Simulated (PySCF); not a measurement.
C2H10BP.
Numbering: `[BH3-:1][PH+:2]([CH3:3])[CH3:4]` (hydrogens: H5, H6, H7 on B1; H8 on P2; H9, H10, H11 on C3; H12, H13, H14 on C4)

Computed with PySCF at wB97X-D/pcSseg-2, non-relativistic, on one gas-phase PBE0-D3(BJ)/def2-TZVP geometry that isn't relaxed in the solvent. The solvent is an IEF-PCM continuum (van der Waals radii × 1.2). Specific hydrogen bonds and non-electrostatic terms are outside this model.

Gas phase at wB97X-D/pcSseg-2: HOMO -10.06 eV, LUMO 1.78 eV, dipole 5.08 D.

Task: What does the continuum do to the energy, the frontier levels and the dipole at wB97X-D/pcSseg-2 in chloroform?

Result: 
```json
{"solvent": "chloroform", "ε": "4.711", "E(solvent) − E(gas) (kJ/mol)": "-24.37", "polarisation term (kJ/mol)": "-28.61", "distortion of the solute (kJ/mol)": "4.24", "HOMO (eV)": "-10.12", "LUMO (eV)": "2.16", "dipole (D)": "6.24"}
```

The first energy column is the sum of the next two and covers electrostatics alone.

Task: Which radius a makes the point-dipole formula ΔE = −[(ε − 1)/(2ε + 1)]·μ²/a³ give the value in chloroform, with the gas-phase dipole?

Result: μ = 2.000 au and |ΔE| = 0.00928 Eh give a = 2.83 Å; the farthest nucleus lies 2.58 Å from the centroid of the nuclei. The formula assumes a rigid point dipole at the centre of a sphere.

The pairwise dispersion term of wB97X-D wasn't added to the energies; at a given geometry it leaves orbitals and properties as they are.

Of two timed runs behind this (wB97X-D/pcSseg-2 NMR shielding; inputs of 14 atoms), the shorter needed 39 s of wall time and the longer 42 s, on one thread of Arm Neoverse V1. The hosts were shared, so the times are rough.
